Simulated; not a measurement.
Results of a calculation; reference values are marked as such.
At33+, configuration [Kr] 4d10 4f6 (the NIST ground configuration). Code: a radial shooting solver on a logarithmic mesh with Libxc functionals. Model: Dirac Kohn-Sham, exchange-only PBE, spin-unpolarised, spherical densities, finite nucleus; open shells fill j = l - 1/2 first; Fermi nuclear charge, rms radius 5.5391 fm.

Unscreened Slater integrals over Kohn-Sham orbitals (hartree). Large and small components are both included. Empty in this configuration: 4f7/2.

integral           value
F0(4f5/2,4f5/2)   2.5369
F2(4f5/2,4f5/2)   1.3382
F4(4f5/2,4f5/2)  0.87191
F0(4f5/2,4d5/2)   2.4271
F2(4f5/2,4d5/2)   1.2078
F4(4f5/2,4d5/2)  0.78342
G1(4f5/2,4d5/2)   1.2594
G3(4f5/2,4d5/2)  0.85876
G5(4f5/2,4d5/2)  0.62786
F0(4f5/2,4d3/2)   2.4571
F2(4f5/2,4d3/2)   1.2282
G1(4f5/2,4d3/2)   1.3092
G3(4f5/2,4d3/2)  0.88738
F0(4f5/2,4p3/2)   2.4302
F2(4f5/2,4p3/2)   1.2213
G2(4f5/2,4p3/2)  0.97394
G4(4f5/2,4p3/2)  0.71071
F0(4f5/2,4f7/2)   2.5238
F2(4f5/2,4f7/2)   1.3331
F4(4f5/2,4f7/2)  0.86896
G2(4f5/2,4f7/2)   1.3221
G4(4f5/2,4f7/2)  0.86213
G6(4f5/2,4f7/2)  0.63055
F0(4d5/2,4d5/2)   2.3679
F2(4d5/2,4d5/2)   1.2085
F4(4d5/2,4d5/2)  0.81983
F0(4d5/2,4d3/2)   2.3943
F2(4d5/2,4d3/2)   1.2191
G2(4d5/2,4d3/2)   1.2117
G4(4d5/2,4d3/2)  0.82226
F0(4d5/2,4p3/2)   2.3692
F2(4d5/2,4p3/2)   1.2154
G1(4d5/2,4p3/2)   1.5115
G3(4d5/2,4p3/2)  0.96588
F0(4d5/2,4f7/2)   2.4160
F2(4d5/2,4f7/2)   1.2076
F4(4d5/2,4f7/2)  0.78494
G1(4d5/2,4f7/2)   1.2699
G3(4d5/2,4f7/2)  0.86556
G5(4d5/2,4f7/2)  0.63277
F0(4d3/2,4d3/2)   2.4221
F2(4d3/2,4d3/2)   1.2319
F0(4d3/2,4p3/2)   2.3953
F2(4d3/2,4p3/2)   1.2245
G1(4d3/2,4p3/2)   1.5046
G3(4d3/2,4p3/2)  0.96439
F0(4d3/2,4f7/2)   2.4456
F2(4d3/2,4f7/2)   1.2274
G3(4d3/2,4f7/2)  0.88615
G5(4d3/2,4f7/2)  0.64613
F0(4p3/2,4p3/2)   2.3765
F2(4p3/2,4p3/2)   1.2382
F0(4p3/2,4f7/2)   2.4193
F2(4p3/2,4f7/2)   1.2213
G2(4p3/2,4f7/2)  0.98129
G4(4p3/2,4f7/2)  0.71555
F0(4f7/2,4f7/2)   2.5110
F2(4f7/2,4f7/2)   1.3283
F4(4f7/2,4f7/2)  0.86629
F6(4f7/2,4f7/2)  0.63364

The run behind this took 0.12 s (wall time) on one thread (processor not recorded).
